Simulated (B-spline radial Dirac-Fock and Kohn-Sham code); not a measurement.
# X-ray form factors of francium in several charge states

These are calculated numbers from a radial atomic solver; the model is configuration-average Dirac-Fock orbitals.

Configurations: Fr³⁸⁺ [Kr] 4d10 4f3; Fr³⁹⁺ [Kr] 4d10 4f2; Fr⁴⁰⁺ [Kr] 4d10 4f1; Fr⁴¹⁺ [Kr] 4d10; Fr⁴²⁺ [Kr] 4d9. The first column is f₀ of Fr³⁸⁺, the others are differences from it.

```csv
s (Å⁻¹),Fr³⁸⁺,Δ Fr³⁹⁺,Δ Fr⁴⁰⁺,Δ Fr⁴¹⁺,Δ Fr⁴²⁺
0,49.000,-1.000,-2.000,-3.000,-4.000
0.05,48.937,-0.997,-1.994,-2.991,-3.988
0.1,48.749,-0.988,-1.977,-2.965,-3.953
0.15,48.438,-0.973,-1.948,-2.923,-3.896
0.2,48.007,-0.953,-1.908,-2.864,-3.817
0.25,47.463,-0.927,-1.857,-2.790,-3.717
0.3,46.810,-0.897,-1.798,-2.702,-3.598
0.35,46.056,-0.862,-1.729,-2.601,-3.462
0.4,45.211,-0.824,-1.654,-2.489,-3.311
0.45,44.282,-0.782,-1.571,-2.367,-3.147
0.5,43.279,-0.738,-1.484,-2.238,-2.972
0.6,41.095,-0.644,-1.298,-1.963,-2.601
0.7,38.744,-0.547,-1.106,-1.677,-2.214
0.8,36.307,-0.451,-0.915,-1.394,-1.832
0.9,33.863,-0.360,-0.735,-1.124,-1.467
1,31.478,-0.277,-0.570,-0.877,-1.133
1.1,29.207,-0.205,-0.424,-0.657,-0.837
1.2,27.092,-0.143,-0.299,-0.468,-0.584
1.4,23.419,-0.052,-0.114,-0.185,-0.210
1.6,20.527,+0.002,-0.003,-0.013,+0.008
```
